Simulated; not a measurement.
One reagent, a row of partners

Insertion of a multiple bond into an element–hydrogen or element–carbon bond (the π bond opens): C₂H₄ (C=C) meets different compounds of Al. Each row is one chosen step, not always the lowest open to these reactants.

Gas-phase electronic energies, without zero-point energy, by CCSD(T) at an estimated basis limit (MP2 extrapolated from triple and quadruple zeta, plus CCSD(T) − MP2 in triple zeta); the program, def2-TZVPP and QZVPP, frozen cores, on PBE0-D4/def2-TZVP structures. Extrapolation: Hartree–Fock as exp(−7.88 √X), correlation as X^−2.97. All energies, in kJ/mol, count from the separated reactants, without counterpoise correction; the start and end structures are the complexes reached by relaxing down from the saddle, and deeper ones may exist. Brackets give SMILES, or, where every atom is bracketed, only which atoms are joined. Steps whose reference was doubtful or whose search ended elsewhere are left out.

| reactants | products | broken | formed | start structure | saddle | end structure | saddle by PBE0-D4/TZ |
| --- | --- | --- | --- | --- | --- | --- | --- |
| CH₃AlCl₂ ([CH3][Al]([Cl])[Cl]) + C₂H₄ (C=C) | C₃H₇AlCl₂ ([CH3][CH2][CH2][Al]([Cl])[Cl]) | Al–C | Al–C, C–C | -46.4 | 77.4 | -94.0 | 51.4 |
| C₃H₉Al ([CH3][Al]([CH3])[CH3]) + C₂H₄ (C=C) | C₅H₁₃Al ([CH3][CH2][CH2][Al]([CH3])[CH3]) | Al–C | Al–C, C–C | -36.2 | 72.3 | -92.4 | 46.6 |
| CH₅Al ([CH3][AlH2]) + C₂H₄ (C=C) | C₃H₉Al ([CH3][CH2][CH2][AlH2]) | Al–C | Al–C, C–C | -43.2 | ? | -91.2 | 42.1 |

Problem. What is the height of the saddle for CH₅Al ([CH3][AlH2]) + C₂H₄ (C=C)? (To be estimated.)

Solution. By the calculation: 69.9 kJ/mol relative to the separated reactants, the lowest of the series; above its start structure the barrier is 69.9 − (-43.2) ≈ 113.1 kJ/mol.

Problem. How do the PBE0-D4 saddles lie against the coupled-cluster estimate?

Solution. All lower, by 25.7 to 27.7 kJ/mol.

No T1 diagnostic of these runs exceeds 0.015.

For scale, one of the runs: CCSD(T)/def2-TZVPP, 379 basis functions, launched by `dft run in.yaml --threads 4 --pin off --events-out ev --progress --plain --max-ram 46080MiB --backend cuda --devices 0, --max-vram 37GiB`. The run took 8.5 s on 4 CPU threads of an AMD EPYC 7R13 and a share of one NVIDIA H100 (shared host), with 0.9 GiB of host memory at its peak.
